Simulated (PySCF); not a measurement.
**How the method moves the HOMO and LUMO of `O=C(O)c1ccco1`**

Species: C5H4O3.
Numbering: `[O:1]=[C:2]([OH:3])[c:4]1[cH:5][cH:6][cH:7][o:8]1` (hydrogens: H9 on O3; H10 on C5; H11 on C6; H12 on C7)

Basis pcSseg-1 throughout (PySCF), one geometry. The structure is a single PBE0-D3(BJ)/def2-SVP conformer in the gas phase; no vibrational or solvent corrections.

Q: How do the orbital energies, the gap and the dipole change with the method?

A: 
| method | kind | HOMO (eV) | LUMO (eV) | gap (eV) | μ (D) | SCF cycles |
| --- | --- | --- | --- | --- | --- | --- |
| B97-D | GGA | -6.13 | -2.11 | 4.02 | 2.03 | 17 |
| KT3 | GGA | -6.16 | -2.12 | 4.03 | 2.01 | 17 |
| KT2 | GGA | -6.19 | -2.16 | 4.03 | 2.04 | 17 |
| PBE | GGA | -6.19 | -2.17 | 4.02 | 1.96 | 17 |
| BP86 | GGA | -6.30 | -2.28 | 4.02 | 1.99 | 17 |
| B3LYP | global hybrid | -7.03 | -1.52 | 5.51 | 2.07 | 15 |
| PBE0 | global hybrid | -7.24 | -1.32 | 5.92 | 2.06 | 15 |
| BHandHLYP | global hybrid | -8.11 | -0.31 | 7.80 | 2.18 | 13 |
| CAM-B3LYP | range-separated hybrid | -8.48 | -0.20 | 8.28 | 2.02 | 15 |

The HOMO spans 2.35 eV, from B97-D down to CAM-B3LYP, and the gap runs from 4.02 eV (B97-D) to 8.28 eV (CAM-B3LYP). Over the methods B97-D (0 %), KT3 (0 %), KT2 (0 %), PBE (0 %), BP86 (0 %), B3LYP (20 %), PBE0 (25 %), BHandHLYP (50 %), a straight line through the gap against the share of exact exchange rises by 0.75 eV for each 10 % (correlation coefficient 1.000). The dipole ranges from 1.96 D (PBE) to 2.18 D (BHandHLYP). This basis has no diffuse functions.

The vertical ΔSCF ionisation energy at CAM-B3LYP/def2-SVPD is 9.33 eV; −ε(HOMO) comes closest to it with CAM-B3LYP (8.48 eV).

Run times: 8 timed runs behind this (inputs of 12 atoms) took 12 to 69 s of wall time each (median 20 s), on one thread (processor not recorded). Among them: PBE0/pcSseg-1 NMR shielding, 12 s; BHandHLYP/pcSseg-1 NMR shielding, 13 s; B97-D/pcSseg-1 NMR shielding, 20 s; KT3/pcSseg-1 NMR shielding, 20 s; CAM-B3LYP/pcSseg-1 NMR shielding, 21 s; TDDFT CAM-B3LYP/def2-SVPD, 69 s. The times give a sense of scale, and aren't a controlled comparison.
